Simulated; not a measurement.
Born–Oppenheimer molecular dynamics of C₂H₇FSi₂ (12 atoms, charge 0, multiplicity 1). It starts from a relaxed structure.

Level of theory: RKS PBE0/STO-3G.

```
ensemble        : NVT, Langevin thermostat
time step       : 0.5 fs
steps asked     : 266
set temperature : 500 K
friction        : 0.02 /fs
seed            : 419756
```

Frames 1 fs apart, positions in Å, forces in eV/Å.

Velocities at 10.0 fs (Å/ps):

```
F -1.25 -2.40 11.79
C 1.81 -1.78 4.17
Si -2.52 1.53 -4.10
C 2.11 -0.05 -5.87
Si 5.82 1.24 -0.97
H 3.65 14.52 -6.38
H -4.73 24.82 -18.68
H -6.93 3.90 -3.31
H 32.42 -5.50 -41.01
H -15.69 31.62 7.66
H 8.86 -15.59 10.96
H -2.49 5.72 5.58
```

```xyz
12
Properties=species:S:1:pos:R:3:forces:R:3 time_fs=10.0 energy_less_start_eV=0.376 T=375
F 1.231 0.992 2.095 -0.21 -0.57 -1.07
C 0.194 0.522 1.230 0.75 0.99 0.11
Si 0.152 -1.202 0.472 0.56 -1.87 -0.05
C -0.386 -0.553 -1.217 1.06 0.40 1.21
Si 0.015 1.220 -0.605 -1.12 -0.09 0.70
H -0.692 0.625 1.851 -1.28 0.38 -0.08
H 1.443 -1.801 0.388 0.65 -0.01 -0.05
H -0.644 -2.283 1.067 -0.10 0.70 -0.11
H 0.163 -0.969 -2.075 -0.29 0.32 0.26
H -1.433 -0.787 -1.274 -0.84 0.31 -0.71
H 1.291 1.736 -1.022 0.12 0.01 -0.29
H -1.052 2.231 -0.819 0.70 -0.56 0.09
12
Properties=species:S:1:pos:R:3:forces:R:3 time_fs=11.0 energy_less_start_eV=0.430 T=375
F 1.230 0.988 2.106 -0.24 -0.61 -1.12
C 0.195 0.520 1.234 0.70 1.07 0.00
Si 0.150 -1.200 0.468 0.26 -1.64 -0.02
C -0.384 -0.552 -1.222 1.24 0.04 0.20
Si 0.021 1.221 -0.606 -1.13 -0.12 0.80
H -0.696 0.644 1.845 -1.25 0.30 -0.07
H 1.438 -1.775 0.371 0.94 -0.21 -0.03
H -0.650 -2.276 1.061 -0.08 0.61 -0.09
H 0.192 -0.975 -2.113 -1.17 0.79 1.40
H -1.451 -0.752 -1.269 -0.24 0.25 -0.81
H 1.303 1.722 -1.012 0.17 0.10 -0.33
H -1.054 2.232 -0.814 0.80 -0.60 0.07
12
Properties=species:S:1:pos:R:3:forces:R:3 time_fs=12.0 energy_less_start_eV=0.475 T=357
F 1.228 0.984 2.116 -0.28 -0.63 -1.13
C 0.196 0.520 1.240 0.24 1.20 0.02
Si 0.149 -1.199 0.463 0.26 -1.35 -0.06
C -0.380 -0.551 -1.229 1.00 -0.07 -0.29
Si 0.026 1.222 -0.606 -0.93 -0.32 0.90
H -0.714 0.674 1.835 -0.80 0.13 -0.26
H 1.443 -1.755 0.357 0.95 -0.27 0.01
H -0.654 -2.261 1.054 -0.14 0.39 -0.01
H 0.213 -0.975 -2.143 -1.67 1.01 2.02
H -1.470 -0.715 -1.271 0.44 0.18 -0.86
H 1.315 1.708 -1.001 0.20 0.19 -0.38
H -1.050 2.221 -0.811 0.73 -0.46 0.03
12
Properties=species:S:1:pos:R:3:forces:R:3 time_fs=13.0 energy_less_start_eV=0.472 T=359
F 1.226 0.979 2.124 -0.31 -0.63 -1.08
C 0.198 0.521 1.247 -0.52 1.30 0.04
Si 0.147 -1.199 0.459 0.54 -1.02 -0.17
C -0.376 -0.551 -1.237 0.63 0.14 -0.23
Si 0.032 1.224 -0.606 -0.51 -0.66 0.98
H -0.742 0.708 1.823 -0.08 -0.10 -0.51
H 1.457 -1.738 0.345 0.70 -0.24 0.06
H -0.660 -2.244 1.046 -0.24 0.11 0.10
H 0.222 -0.964 -2.158 -1.78 0.98 2.10
H -1.483 -0.681 -1.282 0.92 0.07 -0.86
H 1.330 1.695 -0.989 0.16 0.25 -0.41
H -1.040 2.205 -0.809 0.51 -0.18 -0.03
12
Properties=species:S:1:pos:R:3:forces:R:3 time_fs=14.0 energy_less_start_eV=0.420 T=419
F 1.223 0.975 2.131 -0.28 -0.59 -0.98
C 0.201 0.524 1.254 -1.21 1.32 -0.13
Si 0.146 -1.200 0.454 0.82 -0.71 -0.29
C -0.373 -0.551 -1.248 0.31 0.64 0.43
Si 0.037 1.226 -0.607 0.06 -0.98 1.03
H -0.767 0.737 1.809 0.51 -0.31 -0.65
H 1.476 -1.718 0.332 0.34 -0.20 0.12
H -0.673 -2.226 1.036 -0.28 -0.12 0.19
H 0.216 -0.945 -2.152 -1.45 0.69 1.57
H -1.483 -0.644 -1.303 0.96 -0.10 -0.80
H 1.348 1.690 -0.983 -0.02 0.24 -0.40
H -1.032 2.186 -0.810 0.25 0.12 -0.09
12
Properties=species:S:1:pos:R:3:forces:R:3 time_fs=15.0 energy_less_start_eV=0.380 T=437
F 1.221 0.971 2.138 -0.27 -0.54 -0.87
C 0.203 0.528 1.260 -1.71 1.25 -0.41
Si 0.145 -1.201 0.450 1.29 -0.53 -0.45
C -0.369 -0.550 -1.258 0.10 1.34 1.62
Si 0.043 1.228 -0.608 0.61 -1.27 1.03
H -0.788 0.762 1.790 0.93 -0.46 -0.66
H 1.506 -1.704 0.320 -0.27 -0.06 0.20
H -0.688 -2.210 1.029 -0.27 -0.27 0.23
H 0.197 -0.920 -2.136 -0.69 0.18 0.52
H -1.467 -0.608 -1.332 0.50 -0.27 -0.72
H 1.364 1.688 -0.985 -0.25 0.22 -0.35
H -1.029 2.164 -0.813 0.03 0.39 -0.13
12
Properties=species:S:1:pos:R:3:forces:R:3 time_fs=16.0 energy_less_start_eV=0.425 T=418
F 1.218 0.967 2.145 -0.22 -0.46 -0.74
C 0.205 0.534 1.266 -1.93 1.03 -0.88
Si 0.146 -1.202 0.445 1.56 -0.48 -0.49
C -0.365 -0.548 -1.268 -0.24 2.15 3.22
Si 0.049 1.230 -0.609 1.02 -1.39 0.98
H -0.800 0.781 1.765 1.05 -0.51 -0.48
H 1.536 -1.695 0.312 -0.84 0.06 0.25
H -0.710 -2.201 1.023 -0.13 -0.24 0.18
H 0.173 -0.893 -2.116 0.41 -0.48 -1.00
H -1.446 -0.573 -1.367 -0.16 -0.40 -0.60
H 1.382 1.685 -0.988 -0.50 0.19 -0.30
H -1.033 2.146 -0.819 -0.03 0.52 -0.15
12
Properties=species:S:1:pos:R:3:forces:R:3 time_fs=17.0 energy_less_start_eV=0.533 T=363
F 1.214 0.963 2.150 -0.13 -0.36 -0.57
C 0.206 0.540 1.271 -1.79 0.70 -1.47
Si 0.148 -1.203 0.441 1.59 -0.51 -0.46
C -0.362 -0.544 -1.274 -0.59 2.76 4.57
Si 0.055 1.231 -0.609 1.26 -1.30 0.87
H -0.801 0.790 1.736 0.80 -0.45 -0.16
H 1.561 -1.689 0.304 -1.27 0.13 0.30
H -0.736 -2.192 1.020 0.10 -0.11 0.08
H 0.150 -0.869 -2.104 1.47 -1.06 -2.39
H -1.425 -0.543 -1.410 -0.75 -0.46 -0.41
H 1.398 1.688 -0.995 -0.74 0.14 -0.23
H -1.040 2.134 -0.828 0.04 0.51 -0.12
12
Properties=species:S:1:pos:R:3:forces:R:3 time_fs=18.0 energy_less_start_eV=0.551 T=363
F 1.211 0.959 2.154 -0.04 -0.26 -0.40
C 0.207 0.544 1.275 -1.31 0.31 -2.15
Si 0.150 -1.203 0.437 1.31 -0.56 -0.32
C -0.358 -0.538 -1.277 -0.40 2.71 4.35
Si 0.063 1.231 -0.608 1.12 -1.11 0.77
H -0.793 0.793 1.704 0.23 -0.29 0.28
H 1.570 -1.687 0.300 -1.40 0.13 0.31
H -0.763 -2.182 1.019 0.35 0.04 -0.04
H 0.142 -0.856 -2.116 1.70 -1.06 -2.36
H -1.409 -0.519 -1.460 -1.04 -0.48 -0.16
H 1.400 1.691 -1.006 -0.72 0.15 -0.20
H -1.044 2.127 -0.836 0.19 0.42 -0.07
12
Properties=species:S:1:pos:R:3:forces:R:3 time_fs=19.0 energy_less_start_eV=0.475 T=348
F 1.207 0.954 2.156 0.11 -0.14 -0.19
C 0.209 0.548 1.277 -0.85 -0.08 -2.77
Si 0.154 -1.204 0.433 0.82 -0.53 -0.08
C -0.356 -0.530 -1.274 0.06 2.05 2.51
Si 0.071 1.230 -0.606 0.69 -0.91 0.73
H -0.783 0.793 1.675 -0.36 -0.12 0.67
H 1.565 -1.688 0.306 -1.24 0.05 0.26
H -0.783 -2.170 1.022 0.53 0.14 -0.12
H 0.149 -0.855 -2.146 1.04 -0.52 -0.92
H -1.407 -0.500 -1.508 -0.73 -0.49 0.17
H 1.390 1.694 -1.014 -0.42 0.24 -0.26
H -1.046 2.122 -0.846 0.34 0.32 0.00
12
Properties=species:S:1:pos:R:3:forces:R:3 time_fs=20.0 energy_less_start_eV=0.450 T=376
F 1.203 0.949 2.157 0.22 -0.06 -0.05
C 0.210 0.550 1.275 -0.48 -0.33 -3.07
Si 0.157 -1.204 0.429 0.19 -0.43 0.15
C -0.356 -0.521 -1.270 0.37 1.31 0.38
Si 0.080 1.229 -0.603 0.14 -0.73 0.68
H -0.777 0.793 1.656 -0.78 -0.02 0.89
H 1.549 -1.694 0.320 -0.88 -0.07 0.17
H -0.800 -2.153 1.024 0.63 0.16 -0.17
H 0.169 -0.862 -2.181 0.18 0.10 0.73
H -1.415 -0.483 -1.550 -0.03 -0.52 0.54
H 1.377 1.694 -1.023 -0.02 0.35 -0.35
H -1.043 2.120 -0.860 0.46 0.24 0.08
12
Properties=species:S:1:pos:R:3:forces:R:3 time_fs=21.0 energy_less_start_eV=0.512 T=341
F 1.199 0.944 2.157 0.29 0.01 0.07
C 0.211 0.551 1.273 -0.33 -0.45 -3.20
Si 0.160 -1.205 0.425 -0.54 -0.21 0.32
C -0.357 -0.512 -1.268 0.56 0.71 -1.17
Si 0.090 1.228 -0.600 -0.38 -0.60 0.61
H -0.778 0.794 1.640 -0.92 0.01 0.99
H 1.525 -1.702 0.337 -0.34 -0.24 0.07
H -0.811 -2.134 1.026 0.63 0.11 -0.17
H 0.190 -0.871 -2.209 -0.50 0.58 1.90
H -1.425 -0.468 -1.583 0.59 -0.56 0.85
H 1.362 1.696 -1.034 0.41 0.46 -0.44
H -1.033 2.119 -0.876 0.53 0.19 0.16
```

Of the whole run (133 fs, mean temperature of the second half 364 K): The mean temperature of the second half is 27 % below the set value. A run of 0.13 ps of so small a system gives no equilibrium averages. Limits of this set-up: minimal basis.

The run took 6.2 min on 1 thread of Intel(R) Xeon(R) Platinum 8488C (Sapphire Rapids), with other jobs on the host, peak memory 0.11 GiB.
